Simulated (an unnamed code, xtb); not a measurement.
## C5H7FGeO: which of two isomers lies lower

We compare X, `[CH3][GeH2][c]1ccc(F)o1`, a singlet, with Y, `Fc1coc([CH2][GeH3])c1`, a singlet. Both are isolated molecules in the gas phase, relaxed with B3LYP/def2-SVP; the shapes shown needn't be the lowest conformers.

X (Å):

```tsv
atom	x (Å)	y (Å)	z (Å)
C	-3.4928	-1.7382	0.8080
C	-1.0478	-2.4616	-1.1570
C	0.1601	-3.1107	-1.1764
C	1.1388	-2.2047	-1.7119
C	0.4327	-1.0702	-1.9745
F	0.7952	0.0907	-2.4711
Ge	-2.8434	-2.9591	-0.5884
O	-0.8595	-1.1814	-1.6610
H	-2.8471	-1.7961	1.6967
H	-4.5216	-2.0001	1.0978
H	-3.4851	-0.7035	0.4339
H	-2.7328	-4.4076	-0.0672
H	-3.7967	-2.9216	-1.8040
H	0.3370	-4.1322	-0.8437
H	2.2004	-2.3652	-1.8779
```

Y (Å):

```yaml
atoms:
  - { symbol: C, position_ang: [-0.6816, -2.9081, 1.5081] }
  - { symbol: C, position_ang: [-0.7633, -3.9651, 0.6499] }
  - { symbol: C, position_ang: [-0.8755, -2.1180, -0.5640] }
  - { symbol: C, position_ang: [-1.0175, -1.3881, -1.8482] }
  - { symbol: C, position_ang: [-0.7539, -1.7057, 0.7392] }
  - { symbol: F, position_ang: [-0.5530, -2.9723, 2.8309] }
  - { symbol: Ge, position_ang: [-2.7944, -1.6107, -2.7280] }
  - { symbol: O, position_ang: [-0.8853, -3.4780, -0.6189] }
  - { symbol: H, position_ang: [-0.7463, -5.0422, 0.7798] }
  - { symbol: H, position_ang: [-0.8618, -0.3135, -1.6760] }
  - { symbol: H, position_ang: [-0.2543, -1.7220, -2.5712] }
  - { symbol: H, position_ang: [-3.9082, -1.1966, -1.7446] }
  - { symbol: H, position_ang: [-2.8441, -0.7025, -3.9765] }
  - { symbol: H, position_ang: [-3.0015, -3.0757, -3.1568] }
  - { symbol: H, position_ang: [-0.7137, -0.6849, 1.1108] }
```

Estimate which is lower in electronic energy at CCSD(T)/def2-SVP + ΔMP2/def2-TZVPP, and by roughly how much.

The CCSD(T)/def2-SVP + ΔMP2/def2-TZVPP calculation puts structure X lower, by 0.389 eV.

How the difference moves with the method:

| level | geometry | E(Y) − E(X) (eV) | departure from the last row (eV) | job, with rough time for the two |
| --- | --- | --- | --- | --- |
| B3LYP/def2-SVP | B3LYP/def2-SVP | +0.262 | −0.127 | optimisation, 68 s |
| HF/def2-SVP | B3LYP/def2-SVP | +0.307 | −0.081 | part of the CCSD(T) run |
| MP2/def2-SVP | B3LYP/def2-SVP | +0.319 | −0.070 | part of the CCSD(T) run |
| CCSD(T)/def2-SVP | B3LYP/def2-SVP | +0.276 | −0.113 | single point |
| CCSD(T)/def2-SVP + ΔMP2/def2-TZVPP | B3LYP/def2-SVP | +0.389 |  | single point, 72 s |

As drawn, Y has 1 C–C, 1 Ge–H in place of 1 C–Ge, 1 C–H.

The levels shown agree on the order. The largest departure from CCSD(T)/def2-SVP + ΔMP2/def2-TZVPP is that of B3LYP/def2-SVP, 0.127 eV. Levels run at GFN2-xTB geometries aren't shown. The last row adds to CCSD(T) the change of the MP2 difference between the two basis sets, here +0.113 eV.

With thermal terms from frequencies at re-optimised GFN2-xTB minima (ideal gas, soft modes damped towards free rotors, one conformer each, 298.15 K, 1 atm): on the last row, ΔE + ΔZPE = +0.360, ΔH = +0.339, ΔG = +0.394 eV.

The correlated steps freeze 16 core orbitals; the filled d shell of Ge is correlated, in a basis made for valence electrons. Codes used: unnamed code, xtb 6.7.1; the last row on 4 threads of AMD EPYC 9R45 96-Core Processor (Zen 5) on a shared host.

Wall-clock times with 15 atoms in the input: unnamed code (10 runs), 0.2 to 47 s each. They ran on 4 threads of AMD EPYC 9R45 (Zen 5). The times give a sense of scale. The machines were shared, and the unnamed code was a development build.
